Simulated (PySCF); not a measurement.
silicon monoxide (OSi), singlet, geometry from GFN2-xTB; PySCF with PBE0/aug-cc-pVDZ.

Starting point, a job that works:

Here is a job for PySCF.
```python
from pyscf import gto, scf, dft

mol = gto.Mole()
mol.atom = '''
    Si   -0.00000000   -0.00000000   -0.54858235
    O     0.00000000    0.00000000    0.96001912
'''
mol.basis = 'aug-cc-pvdz'
mol.verbose = 3
mol.build()

mf = dft.RKS(mol)
mf.xc = 'pbe0'
mf.kernel()
```

It converges to -364.51981 Eh.

Edit:
```diff
 mf = dft.RKS(mol)
-mf.xc = 'pbe0'
+mf.xc = '0.25*HF + 0.75*PBE + PBE'
 mf.kernel()
```

**Question.** What happens when this is run?

**Answer.** The text has no comma between exchange and correlation. The run ends without an error, but with the wrong result: -394.04558 Eh against -364.51981 Eh for the correct input (-29.53 Eh). Signs: functional in use 0.25*HF + 0.75*PBE + PBE in place of pbe0.

Edit:
```diff
 mf = dft.RKS(mol)
-mf.xc = 'pbe0'
+mf = mf.define_xc_('0.25*HF + 0.75*PBE, PBE', xctype='GGA')
 mf.kernel()
```

**Question.** What happens when this is run?

**Answer.** The hybrid was given through define_xc_ with an HF term. The run ends without an error, but the exact-exchange term is dropped: -357.42986 Eh against -364.51981 Eh for the correct input.
